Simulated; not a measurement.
Reaction (cleavage of the Sb–Si bond): `C[SiH](O)[SbH2]` + `NC=O` → `O=C[NH][SbH2]` + `C[SiH2]O`

Program: an electronic-structure code. Geometries: PBE0-D4/def2-TZVP. ΔE: electronic, gas phase. CCSD(T)/CBS adds triple-zeta CCSD(T) − MP2 to the extrapolated MP2 energy (def2 sets, frozen cores). This one scheme is used for every species. Functionals use def2-TZVPP. B3LYP here is the variant with VWN-RPA as its local correlation; programs differ in this. Elements past krypton have def2 core potentials. For Sb outer-core shells are correlated without core-valence functions, which leaves a few kJ/mol of doubt a bond. Each species was taken in one conformer, which may not be the lowest.

`C[SiH](O)[SbH2]`:

Cartesian coordinates in Å:
```
C 1.354 0.080 0.288
Si -0.251 -0.493 -0.473
O -0.422 0.045 -2.030
Sb -2.347 0.386 0.728
H 1.430 -0.278 1.319
H 2.213 -0.309 -0.267
H 1.413 1.170 0.300
H -0.283 -1.987 -0.436
H 0.233 -0.236 -2.671
H -1.579 1.882 1.040
H -1.762 -0.260 2.201
```

`NC=O`:

```xyz
6

N     0.359   -0.579   -0.122
C    -0.339    0.552    0.121
O    -0.231    1.231    1.112
H     1.026   -0.902    0.558
H     0.224   -1.102   -0.968
H    -1.039    0.799   -0.700
```

`O=C[NH][SbH2]`:

Cartesian coordinates in Å:
```
O -1.883 -0.027 0.491
C -1.155 0.723 -0.134
N 0.175 0.574 -0.152
Sb 0.830 -0.999 1.025
H -1.549 1.571 -0.723
H 0.740 1.184 -0.721
H 0.441 -2.204 -0.127
H 2.400 -0.822 0.340
```

`C[SiH2]O`:

```xyz
9

C    -0.622    0.875   -0.473
Si    0.427   -0.621   -0.108
O     1.062   -0.596    1.416
H    -0.985    0.840   -1.505
H    -0.048    1.795   -0.345
H    -1.495    0.921    0.184
H     1.602   -0.668   -1.012
H    -0.398   -1.849   -0.308
H     0.458   -0.697    2.152
```

| species | B3LYP-D4 energy (Eh) |
| --- | --- |
| `C[SiH](O)[SbH2]` | -647.52684 |
| `NC=O` | -169.97767 |
| `O=C[NH][SbH2]` | -410.91020 |
| `C[SiH2]O` | -406.58189 |

Task: Work out ΔE.

Result: ΔE = (-410.91020) + (-406.58189) − (-647.52684) − (-169.97767) = 0.01242 Eh = +32.6 kJ/mol. CCSD(T)/CBS gives +32.3 kJ/mol.

Largest T1 diagnostic among the species: 0.017.

From PBE to PBE0 (25 % exact exchange), in def2-TZVPP and without D4, ΔE moves by +3.7 kJ/mol.

Wall-clock times of runs on species here (6 to 11 atoms): PBE0-D4/def2-TZVPP single point (4 runs), 0.3 to 3.5 s each; B3LYP-D4/def2-TZVPP single point (4 runs), 0.4 to 5.5 s each; PBE0-D4/def2-TZVP relaxation (4 runs), 1.9 to 49 s each; CCSD(T)/def2-TZVPP single point (4 runs), 1.8 s to 4.1 min each; PBE0-D4/def2-TZVP vibrational analysis (3 runs), 7 s to 2.1 min each. They ran on 2 to 4 threads of various AMD EPYC and Arm Neoverse processors (where recorded). Some hosts were shared, and the program was a development build.
